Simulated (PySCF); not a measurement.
³¹P chemical shifts

No relativistic terms, no solvent model, one averaged value for each set of equivalent atoms, one conformer. NMR shieldings at PBE0/pcSseg-1/GIAO; coordinates at the GFN2-xTB level; PySCF.

Shieldings were converted by a linear fit to measured shifts: ³¹P (scatter 18.1 ppm rms vs H3PO4, solution or neat liquid). Occasional misses reach two or three times the rms, and more in compound classes unlike the fitted ones.

**Question.** Give the ³¹P shifts of `C#Cc1pcpcp1`, `CC(=O)c1cpccp1`, `C=CP=C`, `Cc1cpcc(C=O)p1`.

**Answer.** 
```tsv
compound	environment	δ (ppm)
[CH:1]#[C:2][c:3]1[p:4][cH:5][p:6][cH:7][p:8]1	P4/8: phosphorus bonded to 2 C, in a 6-membered ring (×2)	253.1
[CH:1]#[C:2][c:3]1[p:4][cH:5][p:6][cH:7][p:8]1	P6: phosphorus bonded to 2 C, in a 6-membered ring	216.1
[CH3:1][C:2](=[O:3])[c:4]1[cH:5][p:6][cH:7][cH:8][p:9]1	P9: phosphorus bonded to 2 C, in a 6-membered ring	250.1
[CH3:1][C:2](=[O:3])[c:4]1[cH:5][p:6][cH:7][cH:8][p:9]1	P6: phosphorus bonded to 2 C, in a 6-membered ring	210.5
C=CP=C	phosphorus bonded to 2 C	260.4
[CH3:1][c:2]1[cH:3][p:4][cH:5][c:6]([CH:7]=[O:8])[p:9]1	P9: phosphorus bonded to 2 C, in a 6-membered ring	247.7
[CH3:1][c:2]1[cH:3][p:4][cH:5][c:6]([CH:7]=[O:8])[p:9]1	P4: phosphorus bonded to 2 C, in a 6-membered ring	223.0
```

**Question.** Match the shifts 259.2, 187.0, -216.0 ppm to `CC1=CP1`, `CC(=O)c1pcccp1`, `CSc1cpccc1C`.

**Answer.** 259.2: CC(=O)c1pcccp1 (phosphorus bonded to 2 C, in a 6-membered ring); 187.0: CSc1cpccc1C (phosphorus bonded to 2 C, in a 6-membered ring); -216.0: CC1=CP1 (phosphorus bonded to 2 C, H, in a 3-membered ring).

Cost: 7 timed runs behind this (PBE0/pcSseg-1 NMR shielding; inputs of 9 to 18 atoms) needed 5.3 s to 2.2 min of wall time each (median 36 s), on one thread of various Arm Neoverse and Intel Xeon processors (where recorded). Some hosts were shared with other jobs.
